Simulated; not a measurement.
The numbers below are computed, except where a source is named.
Dy, configuration [Xe] 4f10 6s2.

Level of theory: scalar-relativistic Kohn-Sham, PBE, spin-unpolarised, spherical densities, finite nucleus; Fermi nuclear charge, rms radius 5.2218 fm (a radial shooting solver on a logarithmic mesh with Libxc functionals).

Energy parts (eV):
total: -330786.39
kinetic: 356807.01
electron-nucleus: -809450.52
Hartree: 129013.11
exchange-correlation: -7156.00

Orbitals (lengths in bohr, moments of r in powers of bohr; r(max) is where P^2 peaks):
[
 {"orbital": "1s", "occ.": "2", "eigenvalue (eV)": "-53650.67", "<1/r>": "74.55", "r(max)": "0.01338"},
 {"orbital": "2s", "occ.": "2", "eigenvalue (eV)": "-8934.448", "<1/r>": "17.33", "r(max)": "0.07604"},
 {"orbital": "2p", "occ.": "6", "eigenvalue (eV)": "-7928.242", "<1/r>": "16.09", "r(max)": "0.06168"},
 {"orbital": "3s", "occ.": "2", "eigenvalue (eV)": "-1988.733", "<1/r>": "6.376", "r(max)": "0.2154"},
 {"orbital": "3p", "occ.": "6", "eigenvalue (eV)": "-1679.749", "<1/r>": "5.976", "r(max)": "0.2117"},
 {"orbital": "3d", "occ.": "10", "eigenvalue (eV)": "-1282.242", "<1/r>": "5.668", "r(max)": "0.1729"},
 {"orbital": "4s", "occ.": "2", "eigenvalue (eV)": "-393.3344", "<1/r>": "2.688", "r(max)": "0.4940"},
 {"orbital": "4p", "occ.": "6", "eigenvalue (eV)": "-291.6066", "<1/r>": "2.465", "r(max)": "0.5160"},
 {"orbital": "4d", "occ.": "10", "eigenvalue (eV)": "-153.0197", "<1/r>": "2.173", "r(max)": "0.5345"},
 {"orbital": "4f", "occ.": "10", "eigenvalue (eV)": "-3.1130", "<1/r>": "1.552", "r(max)": "0.5389"},
 {"orbital": "5s", "occ.": "2", "eigenvalue (eV)": "-48.9087", "<1/r>": "1.017", "r(max)": "1.158"},
 {"orbital": "5p", "occ.": "6", "eigenvalue (eV)": "-25.3528", "<1/r>": "0.8438", "r(max)": "1.324"},
 {"orbital": "6s", "occ.": "2", "eigenvalue (eV)": "-3.7465", "<1/r>": "0.3042", "r(max)": "3.470"}
]

The highest occupied level is 4f at -3.113 eV. The electron density at the nucleus is 7.776e+05 e/bohr^3 (large components only). The density falls to 0.001 e/bohr^3 at r = 5.16 bohr.

The run behind this needed 0.14 s (wall time) on one thread (processor not recorded).
